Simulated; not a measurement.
All-electron atom: Rf V in [Rn] 5f14.

Method: scalar-relativistic Kohn-Sham, BLYP, spin-unpolarised, spherical densities, finite nucleus; Fermi nuclear charge, rms radius 5.95 fm (estimated from 0.836 A^(1/3) + 0.57 fm); computed with a radial shooting solver on a logarithmic mesh with Libxc functionals.

Energy parts (hartree):
total: -38459.5737
kinetic: 48102.8027
electron-nucleus: -99855.6383
Hartree: 13886.1690
exchange-correlation: -592.9072

Orbitals (lengths in bohr, moments of r in powers of bohr; r(90%) holds 90 % of the orbital's charge):
| orbital | occ. | eigenvalue (hartree) | <1/r> | r(90%) | <r> |
|---|---|---|---|---|---|
| 1s | 2 | -5795.221 | 156.3 | 0.0211 | 0.01124 |
| 2s | 2 | -1139.990 | 36.93 | 0.0742 | 0.04712 |
| 2p | 6 | -898.6565 | 28.36 | 0.0751 | 0.04576 |
| 3s | 2 | -299.7768 | 13.40 | 0.180 | 0.1222 |
| 3p | 6 | -234.5583 | 11.05 | 0.194 | 0.1295 |
| 3d | 10 | -188.4742 | 10.07 | 0.183 | 0.1187 |
| 4s | 2 | -82.71354 | 5.875 | 0.374 | 0.2615 |
| 4p | 6 | -61.52995 | 4.963 | 0.414 | 0.2876 |
| 4d | 10 | -43.96674 | 4.466 | 0.437 | 0.2969 |
| 4f | 14 | -26.66965 | 4.123 | 0.436 | 0.2851 |
| 5s | 2 | -20.66850 | 2.745 | 0.739 | 0.5252 |
| 5p | 6 | -13.78550 | 2.303 | 0.851 | 0.5997 |
| 5d | 10 | -7.64856 | 1.943 | 0.997 | 0.6881 |
| 5f | 14 | -2.05921 | 1.415 | 1.46 | 0.9309 |
| 6s | 2 | -4.25461 | 1.176 | 1.61 | 1.136 |
| 6p | 6 | -2.62161 | 0.9065 | 2.05 | 1.426 |
| 6d | 0 | -1.32715 | 0.6125 | 3.01 | 2.047 |
| 7s | 0 | -1.34040 | 0.4881 | 3.64 | 2.595 |

The highest occupied level is 5f at -56.034 eV. For comparison, the ionisation energy in NIST's Atomic Spectra Database is 64 eV (theoretical). In exact Kohn-Sham theory the highest level is minus the ionisation energy, but local and semilocal functionals leave it too shallow, through self-interaction and a potential that decays too fast; potentials with the right tail come closer. Summed over all electrons, <r^2> = 42.85 bohr^2, which gives a Langevin (diamagnetic) susceptibility term of -33.9 x 10^-6 cm^3/mol.

Beside tabulated values, note that scalar-relativistic runs lack spin-orbit coupling.

Time and hardware: the run behind this took 0.25 s of wall time on one thread (processor not recorded).
